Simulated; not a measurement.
Minus the highest occupied eigenvalue as an estimate of the ionisation energy, Th to Th19+. The LB94 potential has the -1/r tail that LDA and GGA lack but no energy functional. Calculated with a radial shooting solver on a logarithmic mesh with Libxc functionals: scalar-relativistic Kohn-Sham, LB94 model potential, spin-polarised, spherical densities, finite nucleus; open shells are filled with parallel spins first (spin-orbit coupling, left out, can overturn this in heavy ions); Fermi nuclear charge, rms radius 5.7848 fm.

species	configuration	HOMO	-e(HOMO) (eV)	<r> (bohr)	IE, NIST (eV)	kind
Th	[Rn] 6d2 7s2	6d up	6.642	3.01	6.307	exp.
Th+	[Rn] 6d1 7s2	7s down	13.655	3.59	12.1	exp.
Th2+	[Rn] 5f1 6d1	6d up	19.145	2.78	18.32	semi-emp.
Th3+	[Rn] 5f1	5f up	29.996	1.53	28.65	exp.
Th4+	[Rn]	6p	61.974	1.81	58	theory
Th5+	[Hg] 6p5	6p down	74.451	1.76	69	theory
Th6+	[Hg] 6p4	6p down	87.522	1.71	82	theory
Th7+	[Hg] 6p3	6p up	101.29	1.69	95	theory
Th8+	[Hg] 6p2	6p up	115.02	1.65	118	theory
Th9+	[Hg] 6p1	6p up	129.26	1.62	133	theory
Th10+	[Hg]	6s	173.49	1.39	165	theory
Th11+	[Xe] 4f14 5d10 6s1	6s up	190.46	1.37	181	theory
Th12+	[Xe] 4f14 5d10	5d	266.56	0.901	262	theory
Th13+	[Xe] 4f14 5d9	5d down	291.12	0.888	285	theory
Th14+	[Xe] 4f14 5d8	5d down	316.21	0.876	310	theory
Th15+	[Xe] 4f14 5d7	5d down	341.86	0.864	336	theory
Th16+	[Xe] 4f14 5d6	5d down	368.07	0.852	362	theory
Th17+	[Xe] 4f14 5d5	5d up	396.84	0.846	389	theory
Th18+	[Xe] 4f14 5d4	5d up	423.84	0.835	424	theory
Th19+	[Xe] 4f14 5d3	5d up	451.32	0.825	451	theory

Reference values: NIST Atomic Spectra Database (exp. = measured, semi-emp. = semi-empirical, theory = theoretical value adopted there). Open shells are spherical and high-spin; term and fine-structure splittings are not resolved. Spin-orbit splitting is averaged out at the scalar-relativistic level.

Time and hardware: 20 timed runs behind this needed 0.26 to 3.6 s of wall time each (median 0.31 s), on one thread (processor not recorded).
